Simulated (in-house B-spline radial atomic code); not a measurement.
## Ionising Cm5+ with different functionals

Computed with a radial B-spline atomic code at the basis-set limit: four-component Dirac-Coulomb Hamiltonian, Fermi nucleus of rms radius 5.81532 fm, spin-restricted, spherical fractional occupations for the functionals. The ionisation energy is the difference of two self-consistent energies, [Rn] 5f5 → [Rn] 5f4, without Breit or QED terms; ε is the level of the shell that loses the electron (mean over j). The electron is taken from both j subshells in proportion to 2j + 1, so the result is a j average, not the step between ground levels.

Hybrids are left out here: with spherical fractional occupations of an open shell their exact exchange keeps a self-interaction that integer-occupation calculations don't have.

| method | rung | ΔSCF (eV) | -ε(5f) (eV) |
| --- | --- | --- | --- |
| LDA VWN5 | LDA | 71.54 | 62.74 |
| relativistic LDA | LDA | 71.75 | 62.94 |
| LDA PW92 | LDA | 71.53 | 62.73 |
| LDA exchange-only | LDA | 69.65 | 60.88 |
| PBE | GGA | 71.27 | 62.47 |
| PBEsol | GGA | ? | ? |
| BLYP | GGA | 70.99 | 62.20 |
| RPBE | GGA | 71.23 | 62.42 |
| PW91 | GGA | 71.35 | 62.54 |
| BP86 | GGA | ? | ? |
| AM05 | GGA | 71.36 | 62.54 |
| OLYP | GGA | 71.77 | 62.92 |

Q: What does PBEsol give?

A: ΔSCF 71.32 eV, and -ε(5f) = 62.51 eV.

Q: What does BP86 give?

A: ΔSCF 71.36 eV, and -ε(5f) = 62.56 eV.

Q: How do they compare with the NIST value?

A: NIST lists 69 eV ± 2 (tabulated theory, ground level to ground level). Errors run from +0.55 to +2.67 eV; all lie within about twice that uncertainty, so the table can't rank the methods.

Time and hardware: 12 timed runs behind this took 2.3 to 2.6 s of wall time each (median 2.4 s), on one thread (processor not recorded).
